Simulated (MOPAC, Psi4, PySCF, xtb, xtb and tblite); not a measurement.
Two geometries of C₉H₈OSSe, SMILES COc1ccsc1-c1ccc[se]1, relaxed at GFN2-xTB with one dihedral held; other torsions can differ between them too.

Structure A

```
20

C     -2.6240    -1.7304    -0.7404
O     -1.3988    -1.1521    -0.3761
C     -1.2538     0.1965    -0.3791
C      0.0265     0.6908     0.0056
C      0.0857     2.0401     0.0570
S     -1.4107     2.7646    -0.3596
C     -2.1609     1.1993    -0.6289
C     -3.5502     1.2381    -1.0354
C     -4.5318     1.9311    -0.3843
C     -5.7945     1.9445    -1.0166
C     -5.8427     1.2955    -2.2064
Se    -4.2045     0.5686    -2.6793
H     -2.5449    -2.7829    -0.4702
H     -2.7983    -1.6488    -1.8205
H     -3.4642    -1.2772    -0.2050
H      0.8403     0.0282     0.2341
H      0.9196     2.6604     0.3173
H     -4.3513     2.4140     0.5618
H     -6.6512     2.4301    -0.5804
H     -6.6990     1.1770    -2.8454
```

Structure B

```
20

C      2.3035    -1.4548    -1.5181
O      1.1497    -1.0168    -0.8308
C      1.2481     0.1754    -0.1710
C      1.8192     1.3782    -0.6470
C      1.6623     2.4024     0.2307
S      0.7909     1.9397     1.6397
C      0.6350     0.3113     1.0578
C     -0.0500    -0.7197     1.7603
C     -0.6405    -0.6515     2.9957
C     -1.2331    -1.8511     3.4382
C     -1.1333    -2.8907     2.5679
Se    -0.2299    -2.4333     1.0123
H      3.1870    -1.4164    -0.8750
H      2.1068    -2.4853    -1.8073
H      2.4809    -0.8539    -2.4155
H      2.3314     1.4722    -1.5874
H      1.9970     3.4151     0.1316
H     -0.6435     0.2567     3.5758
H     -1.7262    -1.9299     4.3929
H     -1.5162    -3.8828     2.7237
```

Task: Which is lower in energy at the level PBE0-D3(BJ)/def2-SVP // GFN2-xTB (Psi4), and by how much?

Result: B is lower, by 4.04 kcal/mol (dihedral C1–O2–C3–C4: 180° in A, 45° in B).

E(B) − E(A) in kcal/mol at the other levels, on the same two geometries: GFN2-xTB (xtb and tblite) -8.09; PBE0/def2-SVP // GFN2-xTB (Psi4) -4.43; PBE/def2-SVP // GFN2-xTB (Psi4) -4.51; PBE-D3(BJ)/def2-SVP // GFN2-xTB (Psi4) -4.13; AM1, restricted, heats of formation // GFN2-xTB (MOPAC) -1.49; PM3, restricted, heats of formation // GFN2-xTB (MOPAC) -4.84; GFN1-xTB // GFN2-xTB (xtb) -5.95; restricted B3LYP/6-31G*, spherical d, density fitting // GFN2-xTB (PySCF) -4.37.
